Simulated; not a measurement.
Results of a calculation; reference values are marked as such.
The nobelium ion No24+, configuration [Xe] 4f14 5d10 (the NIST ground configuration).

Level of theory: Dirac Kohn-Sham, PBE, spin-unpolarised, spherical densities, point nucleus (a radial shooting solver on a logarithmic mesh with Libxc functionals).

Energy parts (hartree):
part                       energy
total                 -36609.2498
kinetic                48329.8613
electron-nucleus      -96017.8407
Hartree                11638.1125
exchange-correlation    -559.3829

Orbitals (lengths in bohr, moments of r in powers of bohr; r(max) is where P^2 peaks):
orbital,occ.,eigenvalue (hartree),r(max),<r^4>,<r>,<1/r>
1s1/2,2,-5534.534,0.006594,1.095e-07,0.01157,151.4
2s1/2,2,-1094.388,0.04101,0.00001404,0.04770,39.22
2p1/2,2,-1058.497,0.02829,7.770e-06,0.03802,38.99
2p3/2,4,-819.6516,0.03865,0.00001799,0.04974,25.71
3s1/2,2,-301.2872,0.1167,0.0004995,0.1250,14.02
3p1/2,2,-285.1615,0.1073,0.0004161,0.1168,13.88
3p3/2,4,-228.6060,0.1276,0.0007633,0.1377,10.34
3d3/2,4,-204.5224,0.09731,0.0004698,0.1180,10.25
3d5/2,6,-193.8636,0.1025,0.0005537,0.1239,9.624
4s1/2,2,-96.88012,0.2583,0.009568,0.2689,6.017
4p1/2,2,-89.44036,0.2535,0.009496,0.2658,5.890
4p3/2,4,-73.83943,0.2914,0.01612,0.3048,4.683
4d3/2,4,-62.48403,0.2776,0.01582,0.2976,4.515
4d5/2,6,-59.74385,0.2879,0.01812,0.3085,4.295
4f5/2,6,-44.83862,0.2386,0.01598,0.2892,4.070
4f7/2,8,-44.06088,0.2430,0.01701,0.2943,3.988
5s1/2,2,-38.23254,0.5185,0.1376,0.5326,2.807
5p1/2,2,-35.06746,0.5271,0.1531,0.5444,2.702
5p3/2,4,-30.60062,0.5958,0.2421,0.6125,2.265
5d3/2,4,-25.90622,0.6184,0.3053,0.6433,2.103
5d5/2,6,-25.17104,0.6373,0.3406,0.6619,2.026
6s1/2,0,-19.78337,0.9566,1.339,0.9519,1.507
6p1/2,0,-18.40808,0.9905,1.553,0.9857,1.445
6p3/2,0,-16.76778,1.095,2.220,1.080,1.273

The highest occupied level is 5d5/2 at -684.94 eV. Summed over all electrons, <r^2> = 11.34 bohr^2, which gives a Langevin (diamagnetic) susceptibility term of -8.98 x 10^-6 cm^3/mol. The density falls to 0.001 e/bohr^3 at r = 1.59 bohr.

The calculation behind this took 0.19 s on one thread (processor not recorded).
